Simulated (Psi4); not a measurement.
C$_{6}$H$_{4}$Cl, doublet, geometry from GFN2-xTB. Base run: Psi4 with B3LYP/STO-3G.

Here is a job for Psi4.
```
memory 2 GB

molecule {
0 2
Cl    1.91749134    1.08808305    0.02686871
C     0.42941189    0.20599845    0.00559132
C     0.45995918   -1.18932753   -0.00994698
C    -0.74535149   -1.82144003   -0.02625037
C    -1.96476834   -1.21123403   -0.02861986
C    -1.96976300    0.18227924   -0.01290787
C    -0.77855430    0.88538438    0.00409074
H     1.39974432   -1.71796238   -0.00878045
H    -2.88891206   -1.76694332   -0.04192315
H    -2.91050420    0.71316397   -0.01405624
H    -0.78328437    1.96436688    0.01624981
}

set {
  basis sto-3g
  reference uks
}

energy('b3lyp')
print_variables()
```

The base run was repeated with changes; each row names its change, and settings that it needs were set with it.

```csv
change,E (Eh),SCF-reference dipole (D),SCF-reference <S^2>,core-seconds (rough)
base,-683.29346,1.79,0.760,10
functional = tpssh,-683.40835,1.77,0.762,40
functional = cam-b3lyp,-683.14329,1.91,0.764,10
functional = m11,-682.49455,1.87,0.762,20
functional = pbe0,-682.93379,1.87,0.764,20
functional = bhhlyp,-683.19482,1.99,0.789,10
functional = x3lyp,-683.13195,1.80,0.760,10
functional = dsd-pbep86,-682.26432,-,1.128,10
functional = b3lyp5,-683.08025,1.79,0.760,10
functional = wb97m-v,-683.34517,1.91,0.761,200
functional = tpss,-683.42234,1.69,0.759,40
functional = svwn,-680.78528,1.71,0.756,7
functional = m06-l,-683.24438,1.86,0.765,20
```

Absolute energies of different levels of theory aren't comparable as measures of quality.

Open shells are given as the SCF converged; they aren't shown to be the lowest states, and a large step between rows can be another state.
